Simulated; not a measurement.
Reactions of CH7AlSiTe (`[CH3][AlH][Te][SiH3]`).

Calculated with an electronic-structure code (gas phase, PBE0-D4/def2-TZVP geometries, no zero-point term in ΔE). CCSD(T)/CBS is the MP2 limit (def2-TZVPP, def2-QZVPP) plus CCSD(T) − MP2 in def2-TZVPP, frozen cores. This one scheme is used for every species. def2 core potentials past Kr. For As, In, Sn, Te outer-core shells are correlated without core-valence functions, which leaves a few kJ/mol of doubt a bond. Scalar relativity is left out up to krypton. Each species was taken in one conformer, which may not be the lowest.

(1) Order these by ΔE at CCSD(T)/CBS, lowest first. (Estimate.)
A. `[CH3][AlH][Te][SiH3]` + `C[SiH2]N` → `[CH3][AlH][NH][SiH2]C` + `[SiH3][TeH]`
B. `[CH3][AlH][Te][SiH3]` + `O[SiH2][SiH3]` → `[CH3][AlH][O][SiH2][SiH3]` + `[SiH3][TeH]`
C. `[CH3][AlH][Te][SiH3]` + `[AsH3]` → `[SiH3][AsH2]` + `[CH3][AlH][TeH]`
D. `[CH3][AlH][Te][SiH3]` + `[SH][SnH3]` → `[SiH3][S][SnH3]` + `[CH3][AlH][TeH]`
E. `[CH3][AlH][Te][SiH3]` + `CC=O` → `CC(=O)[Te][SiH3]` + `[CH3][AlH2]`
F. `[CH3][AlH][Te][SiH3]` + `[NH2][In]([OH])[SH]` → `[NH2][In]([SH])[O][SiH3]` + `[CH3][AlH][TeH]`
G. `[CH3][AlH][Te][SiH3]` + `C[SiH](N)O` → `C[Si](N)(O)[SiH3]` + `[CH3][AlH][TeH]`

Largest T1 diagnostic: 0.015, for `[NH2][In]([OH])[SH]`.

Answers

(1) F (-42.9 kJ/mol), B (-34.4 kJ/mol), D (-0.4 kJ/mol), A (+23.7 kJ/mol), C (+34.7 kJ/mol), G (+73.1 kJ/mol), E (+140.6 kJ/mol).

Wall times of runs on species here (4 to 15 atoms): PBE0-D4/def2-TZVPP single point (18 runs), 0.35 to 15 s each on 2 to 4 threads, plus one NVIDIA H100 GPU for one of the runs; CCSD(T)/def2-QZVPP single point (2 runs), 2.5 to 6.2 min each on 2 threads. They ran on various AMD EPYC, Arm Neoverse and Intel Xeon processors (where recorded). Some hosts and some GPUs were shared with other jobs. The program was a development build.
